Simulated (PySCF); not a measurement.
Work out the structure from these simulated measurements.

Elements present: C, H and O. Monoisotopic mass: 150.0681 u.

- Rotational structure: rotational constants A, B, C: 2.973, 0.617, 0.539 GHz [GFN2-xTB]
- 1H NMR: chemical shifts (computed TMS as zero) by class: 8.58 (2 H), 7.82 (1 H), 7.75 (2 H), 4.70 (2 H), 1.41 (3 H) ppm [GIAO PBE0/pcSseg-1]
- 13C NMR: chemical shifts (computed TMS as zero) by class: 172.3 (1 C), 138.8 (1 C), 136.8 (2 C), 135.3 (1 C), 133.5 (2 C), 63.2 (1 C), 16.7 (1 C) ppm [GIAO PBE0/pcSseg-1]
- NMR, other nuclei: isotropic shieldings of nuclei other than C and H, by class: -71 (1 O), 131 (1 O) ppm [GIAO PBE0/pcSseg-1]
- Dipole: 1.89 D [PBE0/pcSseg-1]

Electronic properties: PySCF, gas phase, density fitting. Levels stand in brackets. Isolated species at its GFN2-xTB geometry (one conformer only). NMR classes are plain means over equivalent atoms (diastereotopic ones count apart unless rotation or inversion swaps them), as if these changed places fast.

Question: Which formula fits the mass and the elements?

Answer: C9H10O2 (calculated 150.0681). No other formula that holds each of these elements comes within 0.0003 u with a fitting electron parity and a possible valence count.

Question: Give a SMILES that accounts for the data.

Answer: Numbering: `[CH3:1][CH2:2][O:3][C:4](=[O:5])[c:6]1[cH:7][cH:8][cH:9][cH:10][cH:11]1`. Its formula, C9H10O2, gives 5 degrees of unsaturation: 1 ring and 4 π bonds in the structure found (Kekulé form). 9 carbons fall into 7 classes; from least to most shielded: ester carbonyl carbon [C4] (172.3 ppm), aromatic CH carbon [C9] (138.8 ppm), aromatic CH carbon [C7/C11] (136.8 ppm, 2 C), substituted aromatic carbon [C6] (135.3 ppm), aromatic CH carbon [C8/C10] (133.5 ppm, 2 C), chain sp3 carbon bound to oxygen [C2] (63.2 ppm), methyl carbon [C1] (16.7 ppm). Hydrogen classes from least to most shielded: 2 H on the ortho carbons, C7/C11 (8.58 ppm), 1 H on the para carbon, C9 (7.82 ppm), 2 H on the meta carbons, C8/C10 (7.75 ppm), 2 H on an sp3 carbon bound to oxygen, C2 (4.70 ppm, a mean of values up to 1.2 ppm apart in this geometry), 3 H on a methyl carbon, C1 (1.41 ppm, a mean of values up to 1.0 ppm apart in this geometry). The other shieldings belong to: -71 ppm, ester carbonyl oxygen [O5]; 131 ppm, ester single-bonded oxygen [O3]. The optimised geometry has point group C1 and is an asymmetric top. Structure: `CCOC(=O)c1ccccc1`. Computed isomers that give other values at the same levels: `COc1ccc(C(C)=O)cc1` (13C chemical shifts (computed TMS as zero) by class: 198.2 (1 C), 170.5 (1 C), 137.1 (2 C), 133.1 (1 C), 117.5 (2 C), 56.1 (1 C), 28.4 (1 C) ppm); `COC(=O)c1ccc(C)cc1` (13C chemical shifts (computed TMS as zero) by class: 173.2 (1 C), 149.6 (1 C), 137.0 (2 C), 133.8 (2 C), 132.0 (1 C), 53.9 (1 C), 24.5 (1 C) ppm); `COC(=O)c1cccc(C)c1` (13C chemical shifts (computed TMS as zero) by class: 173.4 (1 C), 143.7 (1 C), 139.3 (1 C), 137.5 (1 C), 134.8 (1 C), 133.5 (1 C), 133.1 (1 C), 53.9 (1 C), 24.0 (1 C) ppm). The assignments are read from this structure; whether some other isomer fits the data as well wasn't checked.

Shape of the structure used: `[CH3:1][CH2:2][O:3][C:4](=[O:5])[c:6]1[cH:7][cH:8][cH:9][cH:10][cH:11]1`: C1–C2–O3–C4 82°, C2–O3–C4–O5 2°, O3–C4–C6–C7 176°.

Run times: 4 timed runs behind this (PBE0/pcSseg-1 NMR shielding; inputs of 21 atoms) took 49 to 89 s of wall time each, on one thread of Intel Xeon 6975P-C (where recorded). Some hosts were shared with other jobs, which can slow a run.
